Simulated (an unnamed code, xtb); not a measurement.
**Isomers of C2H8BO+ in order of energy**

9 gas-phase structures of C2H8BO+, found in a search over its isomers (lower ones may exist). Each was relaxed with GFN2-xTB; where two conformers were screened, the lower at r2SCAN-D4/def2-SVP is listed:

A. `CB(C)[OH2+]`, a singlet
B. `B[OH+]CC`, a singlet
C. `CCB[OH2+]`, a singlet
D. `BC[OH+]C`, a singlet
E. `B[C@H](C)[OH2+]`, a singlet
F. `BCC[OH2+]`, a singlet
G. `B[O+](C)C`, a singlet
H. `CBC[OH2+]`, a singlet
I. `CB[OH+]C`, a singlet

Question: Estimate their order in r2SCAN-D4/def2-SVP energy at these geometries, lowest first.

Answer: Calculated order at r2SCAN-D4/def2-SVP: A (0.0), C (86.2), I (93.7), B (153.7), G (198.2), H (214.8), E (265.4), F (269.6), D (295.8) kJ/mol.

Energies above the lowest of each column, in kJ/mol; the last columns are at PBE0-D3(BJ)/pcseg-1 geometries and were run for some of them only (a dash: not run or not comparable):

| structure | GFN2-xTB | HF/STO-3G | r2SCAN-D4/def2-SVP | PBE0-D3(BJ)/pcseg-1 | CCSD(T)/def2-SVP + ΔMP2/def2-TZVPP |
| --- | --- | --- | --- | --- | --- |
| A | 0.8 | 0.0 | 0.0 | 0.0 | 0.0 |
| C | 15.2 | 76.7 | 86.2 | 79.0 | 73.4 |
| I | 7.3 | 37.8 | 93.7 | – | – |
| B | 0.0 | 80.3 | 153.7 | – | – |
| G | 7.8 | 90.8 | 198.2 | – | – |
| H | 161.1 | 206.9 | 214.8 | – | – |
| E | 155.4 | 237.0 | 265.4 | – | – |
| F | 162.8 | 260.6 | 269.6 | – | – |
| D | 161.1 | 224.4 | 295.8 | – | – |

Every level run on A puts it lowest or level with the lowest. Flexible structures stand in one conformer each, not always the lowest. Frequencies (PBE0-D3(BJ)/pcseg-1) were run for A, C alone. ΔMP2 is the change of the MP2 energy from the smaller to the larger basis.

Over these structures GFN2-xTB departs from r2SCAN-D4/def2-SVP by 42.8 kJ/mol on average once a common shift is removed. The r2SCAN-D4/def2-SVP energy: about 1.4 s on a shared host (unnamed code, xtb 6.7.1).

Hardware used for the timed runs behind this: 2 threads of Arm Neoverse V2. The machines were shared with other jobs. The unnamed code was a development build.
